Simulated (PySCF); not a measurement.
Static response to an electric field

Species: C3H14OSi3.
Geometry (PBE0-D3(BJ)/def2-SVP, Å), atoms numbered from 1 in this order:
```xyz
21
C3H14OSi3 angstrom
C     -3.323   -0.229   -0.060
C     -2.087   -1.062    0.245
C     -0.772   -0.410   -0.189
Si    -0.365    1.229    0.639
O      1.215    1.646    0.330
Si     2.665    1.302   -0.392
Si     3.379   -0.875    0.133
H     -3.326    0.724    0.495
H     -3.384    0.018   -1.132
H     -4.244   -0.766    0.212
H     -2.047   -1.275    1.328
H     -2.182   -2.046   -0.246
H      0.072   -1.093    0.016
H     -0.766   -0.247   -1.283
H     -1.233    2.336    0.138
H     -0.542    1.110    2.119
H      3.682    2.278    0.101
H      2.559    1.453   -1.878
H      2.466   -1.908   -0.452
H      3.409   -1.063    1.617
H      4.756   -1.100   -0.410
```

Level: B3LYP/def2-SVPD (PySCF), static field, nuclei fixed, core orbitals frozen in the response. The polarisability tensor in these axes (au):

```
x   140.23  -1.24  -1.15
y    -1.24 125.46  -2.12
z    -1.15  -2.12 108.51
```

Q: Give the principal values, the mean and the anisotropy Δα = √{½[(α1 − α2)² + (α2 − α3)² + (α1 − α3)²]}.

A: Principal values 108.20, 125.64 and 140.37 au; mean 124.73 au = 18.48 Å³ = 20.57 × 10⁻⁴⁰ C²·m²/J; Δα = 27.89 au (22 % of the mean).

Q: What is the dipole moment, and where does it point?

A: (-0.63, -0.89, -0.47) D, 1.19 D in size, pointing from the negative to the positive side. Measured along this direction, the outermost atoms are H17 at the negative end and H12 and H10 at the positive end.

Q: In a dilute gas of rigid molecules at 400 K, how does the orientational term μ²/3kT compare with the electronic polarisability?

A: In Gaussian units μ²/3kT = 8.54 Å³ against 18.48 Å³, a ratio of 0.46; the Debye molar polarisation (4π/3)N_A(α + μ²/3kT) is 68.2 cm³/mol, leaving out the vibrational part.

Q: What are the principal values of the traceless quadrupole moment, Θ = ½Σq(3rr − r²1), about the centre of nuclear charge?

A: -3.44, 0.18, 3.26 D·Å. The values depend on the origin, since the dipole doesn't vanish. The electronic extent ⟨r²⟩ about the same centre is 2231 bohr², a root-mean-square distance of 2.76 Å for the 82 electrons.

Q: Find the Langevin capture rate constant for NO+ (29.998 u) meeting this molecule (150.035 u), k = 2.342 × 10⁻⁹ cm³/s × √(α in Å³ / reduced mass in u).

A: The reduced mass is 25.00 u, so k = 2.01 × 10⁻⁹ cm³/s. The formula leaves out the permanent dipole, which adds to the capture rate.

The structure is a single PBE0-D3(BJ)/def2-SVP conformer in the gas phase; no vibrational or solvent corrections.

These values come from a run that also computed excited states and ΔSCF ions. On an Arm Neoverse V1 with one thread, no GPU, shared host with 32 logical CPUs at a one-minute load of 13, this took 6.6 min of wall time (grids of density and orbitals included) and 1.1 GiB of memory at its peak.
